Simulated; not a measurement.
ZrMeF3 (CH3F3Zr). Total charge 0; singlet. Geometry PBE0-D4/def2-SVP, basis def2-TZVP.

| run | HOMO (eV) | LUMO (eV) |
| --- | --- | --- |
| A | -8.19 | -1.54 |
| B | -8.42 | -1.27 |
| C | -8.02 | -1.65 |
| D | -6.97 | -2.07 |
| E | -11.61 | 1.38 |
| F | -7.05 | -2.19 |

In the def2 sets Zr takes a core potential; there is no spin–orbit coupling. B3LYP takes the VWN-RPA correlation. HSE06 is defined as in plane-wave codes, on full-range PBE exchange.

Question: The runs used B3LYP, HF, HSE06, PBE, PBE0, revPBE. Estimate which is which.

Answer: A B3LYP (20 % exact exchange); B PBE0 (25 % exact exchange); C HSE06 (range-separated); D revPBE (0 % exact exchange); E HF (100 % exact exchange); F PBE (0 % exact exchange). Exact exchange lowers occupied and raises empty levels; among semilocal functionals meta-GGAs tend to open the gap a little, and such runs are hard to tell apart. The gap grows from 4.86 eV (PBE) to 12.99 eV (HF).

Run times: 6 timed runs behind this (inputs of 8 atoms) took 0.85 to 1.9 s of wall time each (median 1.5 s), on 4 threads of Arm Neoverse V2. Among them: PBE0-D4/def2-TZVP single point, 1.7 s. The hosts were shared with other jobs. The program was a development build.
